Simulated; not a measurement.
The numbers below are computed, except where a source is named.
Am, configuration [Hg] 5f7 6p5 7s2 6f1 (not the ground configuration).

Level of theory: Dirac Kohn-Sham, RPBE, spin-unpolarised, spherical densities, finite nucleus; open shells fill j = l - 1/2 first; Fermi nuclear charge, rms radius 5.9048 fm (a radial shooting solver on a logarithmic mesh with Libxc functionals).

Energy parts (eV):
total: -829840.25
kinetic: 1032975.04
electron-nucleus: -2156579.65
Hartree: 307605.91
exchange-correlation: -13841.54

Orbitals (lengths in bohr, moments of r in powers of bohr):
orbital  occ.  eigenvalue (eV)      <r^2>  small-component weight
1s1/2       2        -125088.3  0.0002391                1.37e-01
2s1/2       2        -23656.62   0.003502                3.26e-02
2p1/2       2        -22864.49   0.002392                3.28e-02
2p3/2       4        -18370.62   0.003553                2.73e-02
3s1/2       2        -6037.720    0.02267                1.12e-02
3p1/2       2        -5670.507    0.02027                1.12e-02
3p3/2       4        -4626.347    0.02635                9.60e-03
3d3/2       4        -4041.082    0.01969                9.50e-03
3d5/2       6        -3833.051    0.02130                9.10e-03
4s1/2       2        -1571.398     0.1044                4.13e-03
4p1/2       2        -1402.971     0.1036                4.03e-03
4p3/2       4        -1126.369     0.1303                3.41e-03
4d3/2       4        -857.5060     0.1286                3.20e-03
4d5/2       6        -807.1559     0.1370                3.05e-03
4f5/2       6        -453.2833     0.1282                2.71e-03
4f7/2       8        -439.8016     0.1322                2.65e-03
5s1/2       2        -357.9208     0.4402                1.37e-03
5p1/2       2        -290.7572     0.4744                1.27e-03
5p3/2       4        -222.9235     0.5977                1.05e-03
5d3/2       4        -124.2104     0.7453                8.46e-04
5d5/2       6        -114.1227     0.7979                7.98e-04
5f5/2       6         -10.6139      2.059                3.75e-04
5f7/2       1          -9.4264      2.214                3.55e-04
6s1/2       2         -58.1363      2.143                3.30e-04
6p1/2       2         -38.5272      2.679                2.64e-04
6p3/2       3         -27.6501      3.605                1.96e-04
6f5/2       1          -0.4313      291.4                1.18e-06
6f7/2       0          -0.4308      292.0                1.20e-06
7s1/2       2          -8.3489      14.35                4.85e-05

The highest occupied level is 6f5/2 at -0.431 eV. The density falls to 0.001 e/bohr^3 at r = 4.89 bohr. Summed over all electrons, <r^2> = 371.6 bohr^2, which gives a Langevin (diamagnetic) susceptibility term of -294 x 10^-6 cm^3/mol.

The calculation behind this needed 0.28 s (wall time) on one thread (processor not recorded).
